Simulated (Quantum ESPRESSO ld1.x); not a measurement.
Values are calculated unless marked as measured or tabulated.
All-electron atom: Po39+ in [Kr] 4d9. Level of theory: Dirac Kohn-Sham, BLYP, spin-unpolarised, spherical densities, point nucleus; open shells are shared between the two j in proportion to 2j + 1 (ld1.x of Quantum ESPRESSO 7.5).

Normalised radial functions P(r) = r R(r) (large component), r in bohr:

```
   r/bohr * 4p1/2, o 4d5/2, + 5p3/2 (the largest magnitude, 1.9, reaches the edge; | marks zero, & curves that meet)
 0.001298                             &*
 0.001677                             &*
 0.002166                             &*
 0.002821                             &*
 0.003643                             & *
 0.004706                             o+ *
 0.006128                             o+ *
 0.007916                             o +  *
  0.01023                             o +   *
  0.01321                             o   +   *
   0.0172                             |o   +    *
  0.02222                             | o   +     *
   0.0287                             |  o   +    *
  0.03737                             |    o +   *
  0.04828                             |     +*o
  0.06236                             * +         o
  0.08055                   *     +   |               o
   0.1049            *       +        |                o
   0.1355             *     +         |            o
    0.175                         &   | o
   0.2279                o            |       +     *
   0.2944     o                       |             +            *
   0.3803   o                         |      +                   *
   0.4912          o        +         |                *
   0.6397       +             o       |     *
   0.8263            +              o |*
    1.067                      +      &
     1.39                            +&
    1.795                             &
```

4p1/2: eigenvalue -2303.0 eV, 2 radial nodes at r = 0.0615, 0.187 bohr, <r> = 0.343 bohr, 90 % of the charge inside 0.493 bohr. 4d5/2: eigenvalue -1896.3 eV, 1 radial node at r = 0.183 bohr, <r> = 0.366 bohr, 90 % of the charge inside 0.534 bohr. 5p3/2 (empty): eigenvalue -1202.7 eV, 3 radial nodes at r = 0.0690, 0.191, 0.425 bohr, <r> = 0.660 bohr, 90 % of the charge inside 0.921 bohr.

Run time: the run behind this took 1.1 s of wall time on one thread (processor not recorded).
